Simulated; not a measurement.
Two members of one family (Series ZnMeX), computed with an electronic-structure code in the gas phase. Binding counts from free atoms in the multiplicity of their measured ground term, without zero-point energy. The structures are stationary points that may keep the symmetry of their start.

First: ZnMe(vinyl) (singlet, charge 0, PBE-D4/def2-SVP geometry).

Cartesian coordinates in Å:
```
Zn -0.2634 -0.2371 0.4137
C -1.9908 -0.2009 1.3031
H -2.8195 -0.3707 0.5840
H -2.1714 0.7766 1.7985
H -2.0565 -0.9884 2.0821
C 1.4523 -0.2609 -0.4851
C 1.7721 0.5148 -1.5434
H 2.2475 -0.9491 -0.1304
H 1.0661 1.2402 -1.9887
H 2.7637 0.4755 -2.0337
```

```json
{"level": "PBE-D4/def2-TZVP", "HOMO (eV)": "-6.13", "LUMO (eV)": "-1.49", "gap (eV)": "4.64", "binding per atom (eV)": "3.76"}
{"level": "r2SCAN-D4/def2-TZVPD", "HOMO (eV)": "-6.37", "LUMO (eV)": "-1.30", "gap (eV)": "5.07", "binding per atom (eV)": "3.72"}
{"level": "B3LYP-D4/6-31G", "HOMO (eV)": "-6.79", "LUMO (eV)": "-0.49", "gap (eV)": "6.30", "binding per atom (eV)": "3.74"}
{"level": "PBE0-D4/def2-SVP", "HOMO (eV)": "-7.17", "LUMO (eV)": "-0.02", "gap (eV)": "7.15", "binding per atom (eV)": "3.76"}
{"level": "BHLYP-D4/def2-TZVP", "HOMO (eV)": "-8.38", "LUMO (eV)": "0.23", "gap (eV)": "8.61", "binding per atom (eV)": "3.59"}
```

Metal–donor distances: 2 × C 1.94 Å.

Second: ZnMe(SMe) (singlet, charge 0, PBE-D4/def2-SVP geometry).

```xyz
10

Zn    0.892   -0.084    0.024
C     1.817    1.310    1.007
H     1.520    1.310    2.076
H     1.594    2.312    0.587
H     2.916    1.157    0.958
S    -0.116   -1.679   -1.096
C    -1.872   -1.146   -0.905
H    -2.196   -1.129    0.154
H    -2.490   -1.894   -1.438
H    -2.066   -0.156   -1.365
```

What does the change do? Estimate second minus first.


| level | Δ HOMO (eV) | Δ LUMO (eV) | Δ gap (eV) | Δ binding per atom (eV) |
| --- | --- | --- | --- | --- |
| PBE-D4/def2-TZVP | 0.79 | 0.18 | -0.61 | -0.30 |
| r2SCAN-D4/def2-TZVPD | 0.76 | 0.21 | -0.55 | -0.28 |
| B3LYP-D4/6-31G | 0.63 | -0.06 | -0.70 | -0.35 |
| PBE0-D4/def2-SVP | 0.90 | -0.01 | -0.91 | -0.31 |
| BHLYP-D4/def2-TZVP | 0.84 | -0.11 | -0.95 | -0.27 |

Metal–donor distances: 1 × C 1.94 Å, 1 × S 2.19 Å.

Wall times with 10 atoms in the input: B3LYP-D4/6-31G single point (2 runs), 0.9 to 1 s each; PBE0-D4/def2-SVP single point (2 runs), 1.1 to 1.2 s each; BHLYP-D4/def2-TZVP single point (2 runs), 2.6 to 3 s each; PBE0-D4/def2-TZVP single point (2 runs), 3.2 to 3.5 s each; PBE-D4/def2-TZVP single point (6 runs), 1.6 to 6 s each; PBE-D4/def2-SVP relaxation (2 runs), 6.5 to 8.5 s each; r2SCAN-D4/def2-TZVPD single point (4 runs), 4.6 to 42 s each. They ran on 4 threads of Arm Neoverse V1. The times give a sense of scale, and aren't a controlled comparison. The hosts were shared, and the program was a development build.
